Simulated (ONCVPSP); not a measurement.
**How hard is this niobium ONCV potential?**

```json
{
 "Element": "Nb (Z = 41)",
 "Generator": "ONCVPSP 4.0.1",
 "Type": "optimised norm-conserving Vanderbilt (ONCV)",
 "Functional": "LDA (Perdew-Zunger)",
 "Relativity": "scalar-relativistic",
 "Frozen core": "[Ar] 3d10",
 "Valence charge": "13",
 "Reference configuration": "4s2 4p6 4d4 5s1",
 "Partial waves": "4s+5s: rc 1.55 bohr, ncon 3, nbas 7, qcut 6.1 1/bohr, 2 projectors; 4p: rc 1.60 bohr, ncon 4, nbas 7, qcut 10.7 1/bohr, 1 projector; 4d: rc 2.55 bohr, ncon 4, nbas 9, qcut 4.6 1/bohr, 1 projector",
 "Local potential": "polynomial inside 1.25 bohr (lpopt 5, dvloc0 1 Ha)",
 "Core correction": "Teter function, fcfact 3, rcfact 1.35"
}
```

Task: For each optimised wave give the share of its norm inside rc, the residual kinetic energy above qcut (Ha) and the cutoffs (Ha) for errors of 10, 1, 0.1 and 0.01 mHa per electron.

Result:

```csv
wave,norm inside rc,residual KE,10 mHa,1 mHa,0.1 mHa,0.01 mHa
4s,0.844,1.7e-04,12.0,15.7,25.5,82.9
5s,0.038,5.7e-05,8.1,13.9,17.7,31.4
4p,0.764,4.2e-08,21.7,31.0,38.4,44.7
4d,0.700,3.4e-04,7.7,9.6,22.2,47.1
```

The occupied waves need 31 Ha and 38 Ha for 1 and 0.1 mHa. 2 of 4 tests not solved or not reliable.

Run time: the ONCVPSP run behind this took 2.1 s of wall time on one thread (processor not recorded).
